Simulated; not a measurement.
A nudged elastic band was laid between two geometries of ClGaH4N2 + H2 (10 atoms, charge 0, multiplicity 1).

The calculation used an electronic-structure code, RKS BHLYP-D4/def2-SVP.

```yaml
movable_images: 7
climbing_image: yes
spring: 5.0 eV/Å²
optimiser: quadratic models (default)
start_path: through a guess of the saddle point
force_threshold: 0.03 eV/Å
iteration_limit: 60
end_points: relaxed
```

Image 0:

```xyz
10
Properties=species:S:1:pos:R:3
Ga -0.002 -0.311 -0.197
Cl 0.009 -0.918 1.870
N 1.590 -0.124 -1.006
H 2.461 -0.256 -0.524
H 1.719 0.185 -1.952
N -1.605 -0.066 -0.970
H -2.470 -0.183 -0.474
H -1.744 0.242 -1.915
H 0.111 2.655 1.302
H 0.086 2.056 1.759
```

Image 8:

```xyz
10
Properties=species:S:1:pos:R:3
Ga 0.017 0.803 -0.574
Cl 0.055 -0.033 2.660
N 1.547 0.008 -1.127
H 1.586 -0.894 -1.570
H 2.463 0.323 -0.861
N -1.555 0.066 -1.088
H -1.640 -0.830 -1.536
H -2.452 0.424 -0.814
H 0.052 2.168 0.175
H 0.081 1.247 2.628
```

(1) What changes between the two ends?

(2) Give the energies along the band, and the barrier.

(3) What is the geometry of the highest image?

## Answers

(1) Bonds broken: Ga1–Cl2, H9–H10. Bonds formed: Ga1–H9, Cl2–H10. ClGaH4N2 + H2 becomes ClH + GaH5N2.

(2) The run converged. The highest image is number 5 of 0 to 8, 1.66 eV above the first end and 0.69 eV above the last; the last end lies 0.98 eV above the first. The profile has 3 maxima (images 2, 5, 7) with wells between them (images 3, 6): this band takes more than one step, which may be the mechanism or a detour left from its start path. Neighbouring images differ by up to 1.5 eV, so the band resolves the path poorly. A vibrational analysis at the climbing image gives one clearly imaginary mode, 1043i cm⁻¹: a first-order saddle point. The orbitals stay closed-shell, which can raise the energy where a bond breaks towards radicals; this wasn't checked here.

| image | path coordinate (Å) | energy (eV) | Ga1–Cl2 (Å) | H9–H10 (Å) | Ga1–H9 (Å) |
| --- | --- | --- | --- | --- | --- |
| 0 | 0.00 | 0.00 | 2.15 | 0.75 | 3.33 |
| 1 | 1.29 | 0.12 | 2.16 | 0.75 | 2.99 |
| 2 | 2.59 | 0.13 | 2.16 | 0.75 | 2.90 |
| 3 | 3.88 | 0.00 | 2.15 | 0.75 | 3.30 |
| 4 | 5.17 | 0.15 | 2.17 | 0.76 | 2.51 |
| 5 | 6.47 | 1.66 | 2.58 | 1.07 | 1.71 |
| 6 | 8.26 | 0.98 | 3.40 | 2.67 | 1.56 |
| 7 | 10.06 | 1.18 | 3.08 | 2.80 | 1.57 |
| 8 | 11.85 | 0.98 | 3.34 | 2.62 | 1.56 |

(3) 
```xyz
10
Properties=species:S:1:pos:R:3
Ga 0.015 0.499 -0.271
Cl -0.045 -0.248 2.198
N 1.594 0.229 -1.111
H 1.791 -0.665 -1.530
H 2.436 0.628 -0.731
N -1.647 0.160 -0.888
H -2.388 -0.094 -0.259
H -1.793 -0.228 -1.804
H 0.126 1.859 0.751
H 0.066 1.141 1.538
```

Time of the run: 10 min on 2 threads of Arm Neoverse V1, with other jobs on the host, peak memory 0.26 GiB.
